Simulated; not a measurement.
Reactions of C3H9Cl3SiSn (`C[Si](C)(C)[Sn]([Cl])([Cl])[Cl]`).

Program: an electronic-structure code. Geometries: PBE0-D4/def2-TZVP. ΔE: electronic, gas phase. CCSD(T)/CBS adds triple-zeta CCSD(T) − MP2 to the extrapolated MP2 energy (def2 sets, frozen cores). This one scheme is used for every species. DFT in def2-TZVPP. def2 core potentials past Kr. For Li, Sn outer-core shells are correlated without core-valence functions, which leaves a few kJ/mol of doubt a bond. Each species was taken in one conformer, which may not be the lowest.

```
                                                                                                                       reaction  CCSD(T)/CBS(def2) (eV)
                                          `C[Si](C)(C)[Sn]([Cl])([Cl])[Cl]` + `BF` → `[F][Sn]([Cl])([Cl])[Cl]` + `B[Si](C)(C)C`                    2.10
                               `C[Si](C)(C)[Sn]([Cl])([Cl])[Cl]` + `CC(C)N` → trimethylsilane + `CC(C)[NH][Sn]([Cl])([Cl])[Cl]`                       ?
                                  `C[Si](C)(C)[Sn]([Cl])([Cl])[Cl]` + `[Li][OH]` → `[Li][O][Si](C)(C)C` + `[Cl][SnH]([Cl])[Cl]`                       ?
                        `C[Si](C)(C)[Sn]([Cl])([Cl])[Cl]` + `OCC(F)(F)F` → `FC(F)(F)C[O][Sn]([Cl])([Cl])[Cl]` + trimethylsilane                    0.58
`C[Si](C)(C)[Sn]([Cl])([Cl])[Cl]` + `C[O][Sn]([CH3])([F])[SH]` → `C[O][Sn]([CH3])([F])[Si](C)(C)C` + `[SH][Sn]([Cl])([Cl])[Cl]`                    0.43
                     `C[Si](C)(C)[Sn]([Cl])([Cl])[Cl]` + tert-butylamine → `CC(C)(C)[NH][Sn]([Cl])([Cl])[Cl]` + trimethylsilane                       ?
                            `C[Si](C)(C)[Sn]([Cl])([Cl])[Cl]` + trimethylsilanol → hexamethyldisiloxane + `[Cl][SnH]([Cl])[Cl]`                   -0.60
                                               `C[Si](C)(C)[Sn]([Cl])([Cl])[Cl]` + PH₃ → `C[Si](C)(C)P` + `[Cl][SnH]([Cl])[Cl]`                    0.47
                                               `C[Si](C)(C)[Sn]([Cl])([Cl])[Cl]` + H₂ → `[Cl][SnH]([Cl])[Cl]` + trimethylsilane                    0.53
                                         `C[Si](C)(C)[Sn]([Cl])([Cl])[Cl]` + `PS` → `C[Si](C)(C)P` + `[SH][Sn]([Cl])([Cl])[Cl]`                   -0.14
```

Question: Fill in the missing values. (Estimate.)

Answer: Computed: `C[Si](C)(C)[Sn]([Cl])([Cl])[Cl]` + `CC(C)N` → trimethylsilane + `CC(C)[NH][Sn]([Cl])([Cl])[Cl]`: +0.54 eV; `C[Si](C)(C)[Sn]([Cl])([Cl])[Cl]` + `[Li][OH]` → `[Li][O][Si](C)(C)C` + `[Cl][SnH]([Cl])[Cl]`: -0.71 eV; `C[Si](C)(C)[Sn]([Cl])([Cl])[Cl]` + tert-butylamine → `CC(C)(C)[NH][Sn]([Cl])([Cl])[Cl]` + trimethylsilane: +0.51 eV.

Largest T1 diagnostic: 0.013, for `BF`.

Wall-clock times of runs on species here (2 to 27 atoms): PBE0-D4/def2-TZVPP single point (23 runs), 0.05 to 9 s each on 2 to 6 threads, plus one NVIDIA H100 GPU for 8 of the runs; PBE0-D4/def2-TZVP relaxation (23 runs), 0.15 s to 2.5 min each on 2 to 6 threads, plus one NVIDIA H100 GPU for 9 of the runs; CCSD(T)/def2-TZVPP single point (23 runs), 0.1 s to 22 min each on 2 to 6 threads, plus one NVIDIA H100 GPU for 9 of the runs; PBE0-D4/def2-TZVP vibrational analysis (18 runs), 0.15 s to 5.1 min each on 2 to 4 threads, plus one NVIDIA H100 GPU for 4 of the runs. They ran on various AMD EPYC and Arm Neoverse processors (where recorded). Some hosts and some GPUs were shared with other jobs. The program was a development build.
